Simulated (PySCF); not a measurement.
# Electronic absorption of C6H7OP

C₆H₇OP.
InChI=1S/C6H7OP/c1-3-6-4-7-5(2)8-6/h3-4H,1H2,2H3

Computed with TDDFT CAM-B3LYP/def2-SVPD, vertical, gas phase, core orbitals frozen in the response in PySCF. Isolated species at its GFN2-xTB geometry (one conformer only). Torsions of this conformer, `[CH2:1]=[CH:2][c:3]1[cH:4][o:5][c:6]([CH3:7])[p:8]1`: C1–C2–C3–C4 180°.

Task: List the vertical singlet excitations with oscillator strengths and describe the spectrum.

Result: 

```json
{"state": "S1", "E (eV)": "5.01", "λ (nm)": "247.6", "f": "0.134", "|μ| (D)": "2.65", "symmetry": "A′", "main configurations (H = HOMO, L = LUMO)": "H→L (84%)"}
{"state": "S2", "E (eV)": "5.30", "λ (nm)": "234.0", "f": "0.0002", "|μ| (D)": "0.10", "symmetry": "–", "main configurations (H = HOMO, L = LUMO)": "H-1→L (68%), H→L+1 (25%)"}
{"state": "S3", "E (eV)": "5.59", "λ (nm)": "221.9", "f": "0.102", "|μ| (D)": "2.20", "symmetry": "A′", "main configurations (H = HOMO, L = LUMO)": "H→L+1 (43%), H-1→L+1 (38%), H-1→L (16%)"}
{"state": "S4", "E (eV)": "5.94", "λ (nm)": "208.6", "f": "0.012", "|μ| (D)": "0.72", "symmetry": "A″", "main configurations (H = HOMO, L = LUMO)": "H-2→L (84%), H-2→L+1 (11%)"}
{"state": "S5", "E (eV)": "6.06", "λ (nm)": "204.7", "f": "0.0010", "|μ| (D)": "0.21", "symmetry": "–", "main configurations (H = HOMO, L = LUMO)": "H→L+2 (51%), H-1→L+2 (11%)"}
{"state": "S6", "E (eV)": "6.09", "λ (nm)": "203.5", "f": "0.554", "|μ| (D)": "4.90", "symmetry": "A′", "main configurations (H = HOMO, L = LUMO)": "H-1→L+1 (51%), H→L+1 (29%), H→L (9%)"}
{"state": "S7", "E (eV)": "6.45", "λ (nm)": "192.1", "f": "0.0014", "|μ| (D)": "0.24", "symmetry": "–", "main configurations (H = HOMO, L = LUMO)": "H→L+2 (33%), H→L+3 (25%), H→L+5 (10%)"}
{"state": "S8", "E (eV)": "6.60", "λ (nm)": "187.9", "f": "0.0001", "|μ| (D)": "0.05", "symmetry": "–", "main configurations (H = HOMO, L = LUMO)": "H-2→L+1 (77%), H-2→L (10%)"}
```

Triplets, Tamm–Dancoff:

```
state  E (eV)  λ (nm)  main configurations (H = HOMO, L = LUMO)
   T1    3.13   396.7       H-1→L (35%), H→L (30%), H→L+1 (30%)
   T2    3.45   359.4     H→L (39%), H→L+1 (26%), H-1→L+1 (22%)
   T3    4.46   277.7                  H-1→L (47%), H→L+1 (32%)
```

The lowest singlet lies at 5.01 eV (248 nm, ultraviolet) and is of moderate strength; its leading configuration is HOMO→LUMO (84%). The strongest level in the table is S6 at 6.09 eV (204 nm, f = 0.554). Löwdin shares by element: HOMO carbon 56% or more, phosphorus 11% (atoms not listed hold the other 34%); LUMO carbon 40% or more, phosphorus 32% (atoms not listed hold the other 29%). Weighted by f, the mean energy of these states is 5.85 eV. The listed states span 1.59 eV. Of the 8 states listed, 4 reach f = 0.01 and 2 stay under 0.0005. No computed singlet lies in the visible range (380 to 750 nm); the lowest, at 248 nm, stands 1.75 eV above its violet end (3.26 eV); a Tamm–Dancoff triplet lies at 397 nm, without intensity as long as spin–orbit coupling is left out. Symmetry labels in Cs follow from the direction of the transition dipole and are given only for states with f of 0.002 or more. Only the lowest 8 singlets were computed, as vertical energies without vibronic structure.

The run took 57 s of wall time on one thread, Arm Neoverse V1 (aarch64) (shared host), and the process peaked at 1.0 GiB of memory.
